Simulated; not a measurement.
Isoelectronic series with 27 electrons, all held in the configuration [Ar] 3d7 4s2, which need not be the ground one along the series. Method: Dirac Kohn-Sham, PBE, spin-unpolarised, spherical densities, finite nucleus; open shells fill j = l - 1/2 first; Fermi nuclear charge, rms radius of each element as measured or else 0.836 A^(1/3) + 0.57 fm; computed with a radial shooting solver on a logarithmic mesh with Libxc functionals. Total energies (hartree) and mean radii <r> (bohr):

ion	E (hartree)	4s1/2	3d5/2	3d3/2	3p3/2
Co	-1393.18236	2.894	1.075	1.068	0.8193
Ge5+	-2088.58955	1.568	0.6414	0.6383	0.6241
Rb10+	-2937.91561	1.135	0.4786	0.4758	0.4986
Mo15+	-3943.59615	0.8980	0.3853	0.3825	0.4144
Ag20+	-5109.23572	0.7444	0.3235	0.3205	0.3543
Te25+	-6439.32958	0.6356	0.2791	0.2760	0.3092
La30+	-7939.3304	0.5539	0.2457	0.2424	0.2741
Sm35+	-9615.7213	0.4900	0.2194	0.2159	0.2459
Ho40+	-11476.3090	0.4385	0.1982	0.1945	0.2229
Hf45+	-13530.3432	0.3959	0.1808	0.1769	0.2036
Ir50+	-15789.0447	0.3600	0.1661	0.1620	0.1872
Pb55+	-18265.7768	0.3292	0.1537	0.1493	0.1732
Fr60+	-20976.6717	0.3023	0.1429	0.1383	0.1609
U65+	-23941.9479	0.2787	0.1335	0.1287	0.1502
Bk70+	-27187.8785	0.2576	0.1253	0.1202	0.1406
No75+	-30744.5851	0.2386	0.1180	0.1126	0.1321
Bh80+	-34653.4328	0.2213	0.1115	0.1058	0.1245
Cn85+	-38966.7176	0.2054	0.1056	0.09973	0.1176
Ts90+	-43756.8688	0.1906	0.1003	0.09417	0.1113

Timing: 19 timed runs behind this took 0.07 to 0.09 s of wall time each (median 0.08 s), on one thread (processor not recorded).
